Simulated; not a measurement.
Program: an electronic-structure code. Geometries: PBE0-D4/def2-TZVP. ΔE: electronic, gas phase. CCSD(T)/CBS is the MP2 limit (def2-TZVPP, def2-QZVPP) plus CCSD(T) − MP2 in def2-TZVPP, frozen cores. This one scheme is used for every species. Functionals use def2-TZVPP. B3LYP here is the variant with VWN-RPA as its local correlation; programs differ in this. Each species was taken in one conformer, which may not be the lowest.

Reaction (substitution at a C–N bond): `NC/N=C/[SiH3]` + `BO` → `BOCN` + `N=C[SiH3]`

`NC/N=C/[SiH3]`:

Cartesian coordinates in Å:
```
N -0.400 -1.976 -1.453
C -1.037 -0.994 -0.600
N -0.116 0.098 -0.397
C 0.138 0.465 0.787
Si 1.314 1.901 1.101
H -0.105 -1.528 -2.313
H -1.054 -2.709 -1.695
H -1.320 -1.479 0.348
H -1.946 -0.546 -1.034
H -0.325 -0.057 1.644
H 2.426 1.439 1.974
H 0.586 2.978 1.825
H 1.839 2.409 -0.187
```

`BO`:

Cartesian coordinates in Å:
```
B -0.205 -0.015 -0.368
O -0.070 -0.068 0.972
H -1.305 -0.183 -0.806
H 0.747 0.193 -1.071
H 0.832 0.073 1.273
```

`BOCN`:

```xyz
10

B    -1.272   -0.147    1.201
O    -0.459   -0.694    0.290
C     0.118    0.081   -0.777
N     1.531    0.121   -0.751
H    -1.544    1.025    1.144
H    -1.700   -0.865    2.058
H    -0.283    1.097   -0.722
H    -0.213   -0.389   -1.705
H     1.938   -0.803   -0.819
H     1.885    0.574    0.081
```

`N=C[SiH3]`:

```xyz
8

N     1.631    0.370    0.369
C     0.456    0.643   -0.029
Si   -0.857   -0.714   -0.067
H     2.238    1.193    0.338
H     0.172    1.656   -0.357
H    -1.363   -0.857   -1.459
H    -2.001   -0.303    0.792
H    -0.275   -1.988    0.412
```

```json
{"level": "PBE-D4", "ΔE (kcal/mol)": "2.1", "difference from CCSD(T)/CBS": "-0.7"}
{"level": "r2SCAN-D4", "ΔE (kcal/mol)": "1.9", "difference from CCSD(T)/CBS": "-0.9"}
{"level": "PBE0-D4", "ΔE (kcal/mol)": "2.5", "difference from CCSD(T)/CBS": "-0.3"}
{"level": "B3LYP-D4", "ΔE (kcal/mol)": "1.7", "difference from CCSD(T)/CBS": "-1.1"}
{"level": "ωB97X-V", "ΔE (kcal/mol)": "1.6", "difference from CCSD(T)/CBS": "-1.2"}
{"level": "ωB97M-V", "ΔE (kcal/mol)": "1.8", "difference from CCSD(T)/CBS": "-1.0"}
{"level": "B2PLYP", "ΔE (kcal/mol)": "1.9", "difference from CCSD(T)/CBS": "-0.9"}
{"level": "PBE", "ΔE (kcal/mol)": "1.7", "difference from CCSD(T)/CBS": "-1.1"}
{"level": "r2SCAN", "ΔE (kcal/mol)": "1.7", "difference from CCSD(T)/CBS": "-1.1"}
{"level": "HF/def2-TZVPP", "ΔE (kcal/mol)": "1.1", "difference from CCSD(T)/CBS": "-1.7"}
{"level": "CCSD/def2-TZVPP", "ΔE (kcal/mol)": "2.2", "difference from CCSD(T)/CBS": "-0.6"}
{"level": "MP2/def2-QZVPP", "ΔE (kcal/mol)": "4.0", "difference from CCSD(T)/CBS": "1.2"}
{"level": "SCS-MP2/def2-QZVPP", "ΔE (kcal/mol)": "3.2", "difference from CCSD(T)/CBS": "0.4"}
{"level": "HF/CBS(def2)", "ΔE (kcal/mol)": "1.1", "difference from CCSD(T)/CBS": "-1.7"}
{"level": "MP2/CBS(def2)", "ΔE (kcal/mol)": "4.2", "difference from CCSD(T)/CBS": "1.4"}
{"level": "CCSD/CBS(def2)", "ΔE (kcal/mol)": "2.7", "difference from CCSD(T)/CBS": "-0.1"}
{"level": "CCSD(T)/CBS", "ΔE (kcal/mol)": "2.8", "difference from CCSD(T)/CBS": "0"}
```

Largest T1 diagnostic among the species: 0.014.

In def2-TZVPP, CCSD(T) changes the Hartree–Fock value by +1.3 kcal/mol (the triples alone add +0.1 kcal/mol) and MP2 changes it by +2.6 kcal/mol.

CCSD(T)/CBS has its own doubt, a few kJ/mol and more with outer-core shells, so smaller differences from it don't rank the levels.

Wall-clock times of runs on species here (5 to 13 atoms): PBE-D4/def2-TZVPP single point (4 runs), 0.75 to 2.8 s each on 2 to 4 threads; B3LYP-D4/def2-TZVPP single point (4 runs), 0.85 to 5 s each on 2 to 4 threads; B97M-V/def2-TZVPP single point (3 runs), 2.5 to 10 s each on 2 threads; MP2/def2-QZVPP single point (3 runs), 11 to 31 s each on 2 to 4 threads; PBE0-D4/def2-TZVP relaxation (4 runs), 3.9 to 52 s each on 2 to 4 threads; CCSD(T)/def2-TZVPP single point (4 runs), 2.5 s to 3.6 min each on 2 to 4 threads. They ran on Arm Neoverse V1 or Arm Neoverse V2 (where recorded). Some hosts were shared with other jobs. The program was a development build.
